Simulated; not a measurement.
Calculated with an electronic-structure code (gas phase, PBE0-D4/def2-TZVP geometries, no zero-point term in ΔE). CCSD(T)/CBS adds triple-zeta CCSD(T) − MP2 to the extrapolated MP2 energy (def2 sets, frozen cores). This one scheme is used for every species. Functionals use def2-TZVPP. B3LYP here is the variant with VWN-RPA as its local correlation; programs differ in this. Each species was taken in one conformer, which may not be the lowest.

Consider the hydrogenolysis of the Si–Cl bond: `CO[Si](F)(Cl)SC` + H₂ → `CO[SiH](F)SC` + HCl.

`CO[Si](F)(Cl)SC`:

Cartesian coordinates in Å:
```
C 2.383 -0.945 -0.363
O 1.148 -1.468 0.095
Si -0.148 -0.612 0.521
F 0.192 0.389 1.710
Cl -1.520 -1.910 1.269
S -0.862 0.490 -1.116
C -2.138 1.476 -0.275
H 2.899 -0.413 0.441
H 2.997 -1.785 -0.687
H 2.238 -0.264 -1.206
H -1.700 2.092 0.508
H -2.912 0.831 0.139
H -2.578 2.119 -1.036
```

H₂:

```xyz
2

H    -0.116    0.114   -0.336
H     0.116   -0.114    0.336
```

`CO[SiH](F)SC`:

```xyz
13

C     0.740   -1.101    2.177
O     1.277   -0.060    1.384
Si    0.562    0.704    0.152
F    -0.716    1.535    0.636
S    -0.091   -0.715   -1.271
C    -1.123    0.370   -2.306
H     1.567   -1.602    2.681
H     0.059   -0.695    2.930
H     0.200   -1.833    1.569
H     1.523    1.692   -0.371
H    -1.524   -0.254   -3.103
H    -1.944    0.789   -1.728
H    -0.530    1.169   -2.751
```

HCl:

Z-matrix (Å, degrees):
```
Cl
H 1 1.279
```

```json
{"level": "PBE-D4", "ΔE (kJ/mol)": "84.8", "difference from CCSD(T)/CBS": "1.4"}
{"level": "r2SCAN-D4", "ΔE (kJ/mol)": "90.3", "difference from CCSD(T)/CBS": "6.9"}
{"level": "PBE0-D4", "ΔE (kJ/mol)": "83.9", "difference from CCSD(T)/CBS": "0.5"}
{"level": "B3LYP-D4", "ΔE (kJ/mol)": "83.9", "difference from CCSD(T)/CBS": "0.5"}
{"level": "ωB97M-V", "ΔE (kJ/mol)": "85.6", "difference from CCSD(T)/CBS": "2.2"}
{"level": "B2PLYP", "ΔE (kJ/mol)": "78.1", "difference from CCSD(T)/CBS": "-5.3"}
{"level": "PBE", "ΔE (kJ/mol)": "77.2", "difference from CCSD(T)/CBS": "-6.2"}
{"level": "PBE0", "ΔE (kJ/mol)": "77.2", "difference from CCSD(T)/CBS": "-6.2"}
{"level": "HF/def2-TZVPP", "ΔE (kJ/mol)": "66.4", "difference from CCSD(T)/CBS": "-17.0"}
{"level": "MP2/def2-TZVPP", "ΔE (kJ/mol)": "88.5", "difference from CCSD(T)/CBS": "5.1"}
{"level": "SCS-MP2/def2-TZVPP", "ΔE (kJ/mol)": "80.9", "difference from CCSD(T)/CBS": "-2.5"}
{"level": "CCSD/def2-TZVPP", "ΔE (kJ/mol)": "74.3", "difference from CCSD(T)/CBS": "-9.1"}
{"level": "CCSD(T)/def2-TZVPP", "ΔE (kJ/mol)": "78.6", "difference from CCSD(T)/CBS": "-4.8"}
{"level": "MP2/def2-QZVPP", "ΔE (kJ/mol)": "91.2", "difference from CCSD(T)/CBS": "7.8"}
{"level": "HF/CBS(def2)", "ΔE (kJ/mol)": "66.2", "difference from CCSD(T)/CBS": "-17.2"}
{"level": "MP2/CBS(def2)", "ΔE (kJ/mol)": "93.3", "difference from CCSD(T)/CBS": "9.9"}
{"level": "CCSD(T)/CBS", "ΔE (kJ/mol)": "83.4", "difference from CCSD(T)/CBS": "0"}
```

Largest T1 diagnostic among the species: 0.011.

In def2-TZVPP, CCSD(T) changes the Hartree–Fock value by +12.2 kJ/mol (the triples alone add +4.3 kJ/mol) and MP2 changes it by +22.1 kJ/mol. The D4 term adds +12.3 kJ/mol with B3LYP and +6.7 kJ/mol with PBE0; it sums over pairs of atoms, weighted by their polarisabilities, and B3LYP, whose exchange is more repulsive, gets the larger term.

CCSD(T)/CBS has its own doubt, a few kJ/mol and more with outer-core shells, so smaller differences from it don't rank the levels.

Wall-clock times of runs on species here (2 to 13 atoms): B97M-V/def2-TZVPP single point (2 runs), 0.15 to 0.7 s each on 2 threads; PBE0-D4/def2-TZVP vibrational analysis (2 runs), 0.15 to 1.5 s each on 2 threads; PBE0-D4/def2-TZVPP single point (4 runs), 0.05 to 3.3 s each on 2 threads, plus one NVIDIA H100 GPU for 2 of the runs; B3LYP-D4/def2-TZVPP single point (4 runs), 0.1 to 4.6 s each on 2 threads, plus one NVIDIA H100 GPU for 2 of the runs; CCSD(T)/def2-TZVPP single point (4 runs), 0.1 to 13 s each on 2 threads, plus one NVIDIA H100 GPU for 2 of the runs; PBE0-D4/def2-TZVP relaxation (4 runs), 0.15 to 65 s each on 2 threads, plus one NVIDIA H100 GPU for 2 of the runs. The processor was AMD EPYC 7R13 (where recorded). Some hosts and some GPUs were shared, so the times are rough. The program was a development build.
